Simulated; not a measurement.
Computed with an electronic-structure code on PBE0-D4/def2-TZVP structures; ΔE is electronic, products minus reactants. CCSD(T)/CBS is the MP2 limit (def2-TZVPP, def2-QZVPP) plus CCSD(T) − MP2 in def2-TZVPP, frozen cores. DFT in def2-TZVPP. One conformer a species, not always the lowest.

Reaction (formal exchange of groups at a B–C bond): `C=C(F)BC` + `ClC1=CB1` → `CBC1=CB1` + `C=C(F)Cl`

```json
{"level": "r2SCAN-D4", "ΔE (kJ/mol)": "-23.1"}
{"level": "r2SCANh-D4", "ΔE (kJ/mol)": "-22.5"}
{"level": "r2SCAN0-D4", "ΔE (kJ/mol)": "-21.5"}
{"level": "CAM-B3LYP", "ΔE (kJ/mol)": "-18.4"}
{"level": "CCSD/def2-SVP", "ΔE (kJ/mol)": "-17.6"}
{"level": "CCSD/def2-TZVPP", "ΔE (kJ/mol)": "-15.0"}
{"level": "MP2/def2-QZVPP", "ΔE (kJ/mol)": "-17.8"}
{"level": "HF/CBS(def2)", "ΔE (kJ/mol)": "-12.1"}
```

Problem. What does CCSD(T)/CBS give? (Estimate.)

Solution. The calculation gave: -15.6 kJ/mol. The listed levels differ from it by -7.5, -6.9, -5.9, -2.8, -2.0, 0.6, -2.2, 3.5 kJ/mol.

Problem. What do rigid-rotor, harmonic-oscillator terms from PBE0-D4/def2-TZVP frequencies (298.15 K, 1 bar) make of the CCSD(T)/CBS value? (Best estimate.)

Solution. Computed: ΔZPE = -0.8 kJ/mol, ΔH = -16.2 kJ/mol, ΔS = 3 J/(mol·K), ΔG = -17.1 kJ/mol.

Largest T1 diagnostic among the species: 0.012.

Leaving LDA and LC-ωPBE aside and taking each functional with its dispersion term where it has one, the values, not all of them listed here, spread over 7.9 kJ/mol, from r2SCAN-D4 to BHLYP-D4. LDA lies −3.7 kJ/mol from PBE without D4. In def2-TZVPP, CCSD(T) changes the Hartree–Fock value by −3.2 kJ/mol (the triples alone add −0.0 kJ/mol) and MP2 changes it by −5.6 kJ/mol.

CCSD(T)/CBS has its own doubt, a few kJ/mol and more with outer-core shells, so smaller differences from it don't rank the levels.

Wall times of runs on species here (6 to 11 atoms): LC-wPBE/def2-TZVPP single point (3 runs), 1.2 to 3 s each; CCSD(T)/def2-SVP single point (4 runs), 0.7 to 4.8 s each; MP2/def2-QZVPP single point (4 runs), 7.5 to 25 s each; PBE0-D4/def2-TZVP vibrational analysis (4 runs), 34 s to 2.8 min each. They ran on 2 to 4 threads of various AMD EPYC, Arm Neoverse and Intel Xeon processors (where recorded). Some hosts were shared, so the times are rough. The program was a development build.
